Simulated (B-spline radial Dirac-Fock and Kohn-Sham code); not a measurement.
## Neutral polonium: differential elastic cross section for electrons at 58.4 keV

The computed values come from a B-spline atomic structure program: relativistic (Dirac) partial waves in the static field of the Dirac-Fock atom with Furness-McCarthy exchange, without polarisation or absorption potentials.

| θ (°) | dσ/dΩ (a₀²/sr) | Sherman function |
| --- | --- | --- |
| 5 | 5.11 | 0.000 |
| 10 | 0.591 | 0.000 |
| 15 | 0.163 | 0.000 |
| 20 | 0.0614 | 0.004 |
| 25 | 0.0284 | 0.012 |
| 30 | 0.0152 | 0.024 |
| 35 | 0.00908 | 0.037 |
| 40 | 0.00584 | 0.048 |
| 45 | 0.00399 | 0.053 |
| 50 | 0.00287 | 0.050 |
| 55 | 0.00216 | 0.036 |
| 60 | 0.00168 | 0.011 |
| 65 | 0.00135 | -0.023 |
| 70 | 0.00112 | -0.064 |
| 75 | 0.000940 | -0.111 |
| 80 | 0.000807 | -0.160 |
| 85 | 0.000704 | -0.209 |
| 90 | 0.000623 | -0.256 |
| 95 | 0.000559 | -0.299 |
| 100 | 0.000508 | -0.336 |
| 105 | 0.000467 | -0.365 |
| 110 | 0.000433 | -0.387 |
| 115 | 0.000405 | -0.399 |
| 120 | 0.000382 | -0.403 |
| 125 | 0.000364 | -0.399 |
| 130 | 0.000348 | -0.387 |
| 135 | 0.000336 | -0.368 |
| 140 | 0.000326 | -0.342 |
| 145 | 0.000317 | -0.310 |
| 150 | 0.000310 | -0.274 |
| 155 | 0.000305 | -0.234 |
| 160 | 0.000301 | -0.191 |
| 165 | 0.000298 | -0.145 |
| 170 | 0.000296 | -0.098 |
| 175 | 0.000294 | -0.049 |

The total elastic cross section is 1.23 a₀², the first transport cross section 0.0130 a₀² and the second, weighted with (3/2) sin²θ, 0.0269 a₀². The mean deflection is ⟨1 − cos θ⟩ = 0.0106, and 0.21 % of the collisions scatter beyond 90°.
